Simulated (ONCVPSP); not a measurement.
## boron ONCV: all-electron and pseudo phase curves

boron, optimised norm-conserving Vanderbilt (ONCV), made with ONCVPSP 4.0.1 (LDA (Perdew-Zunger), scalar-relativistic). Core none, reference 1s2 2s2 2p1. Waves: 1s+2s: rc 0.50 bohr, ncon 4, nbas 7, qcut 21.7 1/bohr, 2 projectors; 2p: rc 2.05 bohr, ncon 5, nbas 8, qcut 4.3 1/bohr, 2 projectors, debl 2 Ha. Local part: polynomial inside 0.45 bohr (lpopt 5, dvloc0 3 Ha). Core correction: none.

The phase is arctan(r·R′/R) of the radial function R(r), unwrapped; energies in Ha, scanned from -8 to 5 Ha. A pole is an energy at which the radial function vanishes at the test radius. The pseudo phase is shifted by a multiple of π to meet the all-electron one at the reference energy, and phase errors are pseudo minus all-electron; the curves can meet again beyond the range given. Levels narrower than the energy grid can be missing from the lists of poles.

```csv
channel,radius (bohr),reference energy (Ha),"poles, all-electron","poles, pseudo",unbroken range about the reference energy with phases within 0.05 rad,phase error 1 Ha above the reference energy (rad)
s,0.51,-0.35,-2.04,-2.04,the whole range,+0.000
p,2.08,-0.14,"0.50, 4.26","0.49, 2.68",below 2.4,-0.007
```

Note: no bound ghost flagged; GHOST(+) flagged for p at 72.8 eV.

Phases in the s channel:

```json
{"E (Ha)": "-7.96", "all-electron": "-0.905", "pseudo": "-0.905"}
{"E (Ha)": "-7.24", "all-electron": "-1.044", "pseudo": "-1.044"}
{"E (Ha)": "-6.52", "all-electron": "-1.160", "pseudo": "-1.160"}
{"E (Ha)": "-5.80", "all-electron": "-1.255", "pseudo": "-1.255"}
{"E (Ha)": "-5.08", "all-electron": "-1.336", "pseudo": "-1.336"}
{"E (Ha)": "-4.36", "all-electron": "-1.404", "pseudo": "-1.404"}
{"E (Ha)": "-3.64", "all-electron": "-1.463", "pseudo": "-1.463"}
{"E (Ha)": "-2.92", "all-electron": "-1.515", "pseudo": "-1.515"}
{"E (Ha)": "-2.20", "all-electron": "-1.561", "pseudo": "-1.561"}
{"E (Ha)": "-1.48", "all-electron": "-1.603", "pseudo": "-1.603"}
{"E (Ha)": "-0.76", "all-electron": "-1.643", "pseudo": "-1.643"}
{"E (Ha)": "-0.04", "all-electron": "-1.680", "pseudo": "-1.680"}
{"E (Ha)": "0.68", "all-electron": "-1.715", "pseudo": "-1.715"}
{"E (Ha)": "1.40", "all-electron": "-1.750", "pseudo": "-1.750"}
{"E (Ha)": "2.12", "all-electron": "-1.784", "pseudo": "-1.784"}
{"E (Ha)": "2.84", "all-electron": "-1.818", "pseudo": "-1.817"}
{"E (Ha)": "3.56", "all-electron": "-1.852", "pseudo": "-1.852"}
{"E (Ha)": "4.28", "all-electron": "-1.888", "pseudo": "-1.888"}
{"E (Ha)": "5.00", "all-electron": "-1.925", "pseudo": "-1.925"}
```

The ONCVPSP run behind this took 2.7 s (wall time) on one thread (processor not recorded).
